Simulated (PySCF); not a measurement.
Precursor series metal swap MX4 OCH3. Gas-phase values, no solvent. One relaxed conformer stands for each flexible species; it need not be the lowest.

Level of theory: PySCF with PBE-D3(BJ)/def2-TZVP // BP86-D3(BJ)/def2-SVP. All candidates: neutral, multiplicity 1. 

```json
{
  "HOMO–LUMO gap": "5.47 eV",
  "HOMO": "-6.01 eV",
  "LUMO": "-0.54 eV"
}
```

Problem. Identify which member has these values.
A. [Cr(=O)2(OCH3)2]
B. [Zr(OCH3)4]
C. [Nb(=O)(OCH3)3]
D. [W(=O)2(OCH3)2]

Solution. B, [Zr(OCH3)4]. The others give [Nb(=O)(OCH3)3]: 5.19 eV, -6.58 eV, -1.39 eV; [Cr(=O)2(OCH3)2]: 2.97 eV, -7.18 eV, -4.21 eV; [W(=O)2(OCH3)2]: 4.61 eV, -6.90 eV, -2.29 eV
